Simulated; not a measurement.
One change: `C[SiH2]C(F)(F)F` becomes `FC(F)(F)B(Cl)Cl`.

PBE0-D4/def2-TZVP geometries, multiplicity 1.

```csv
property,`C[SiH2]C(F)(F)F`
HOMO–LUMO gap (ωB97M-V/def2-TZVPP) / eV,13.49
LUMO energy (PBE/def2-TZVPP) / eV,-0.43
HOMO–LUMO gap (PBE/def2-TZVPP) / eV,7.29
size of the dipole moment (B3LYP/def2-TZVPP) / D,2.70
LUMO energy (PBE0/def2-TZVPP) / eV,0.37
LUMO energy (B3LYP/def2-TZVPP) / eV,0.10
```

(1) What does the change do to each property? (Best estimate.)

## Answers

(1) The calculation gave: 
```
                                        property  `FC(F)(F)B(Cl)Cl`  shift
         HOMO–LUMO gap (ωB97M-V/def2-TZVPP) / eV              11.73  -1.76
               LUMO energy (PBE/def2-TZVPP) / eV              -3.32  -2.89
             HOMO–LUMO gap (PBE/def2-TZVPP) / eV               4.85  -2.44
size of the dipole moment (B3LYP/def2-TZVPP) / D               1.58  -1.12
              LUMO energy (PBE0/def2-TZVPP) / eV              -2.43  -2.80
             LUMO energy (B3LYP/def2-TZVPP) / eV              -2.61  -2.71
```

With PBE0 the HOMO falls by 0.44 eV and the LUMO falls by 2.80 eV, so the gap narrows by about 2.36 eV. PBE moves the HOMO by -0.44 eV and ωB97M-V by -0.42 eV. Dipoles are sizes alone; their direction can turn.

B3LYP here is the variant with VWN-RPA as its local correlation; programs differ in this.

Positive LUMOs are unbound, so they and the gaps depend on the basis.

Wall-clock times of runs on species here (7 to 11 atoms): PBE0-D4/def2-TZVPP single point (2 runs), 3.3 to 3.7 s each; B97M-V/def2-TZVPP single point (2 runs), 9.5 to 10 s each; wB97M-V/def2-TZVPP single point (2 runs), 13 s each; PBE0-D4/def2-TZVP relaxation (2 runs), 26 to 32 s each; PBE0-D4/def2-TZVP vibrational analysis (2 runs), 2.5 to 3.1 min each. They ran on 4 threads of Arm Neoverse V1. The hosts were shared with other jobs. The program was a development build.
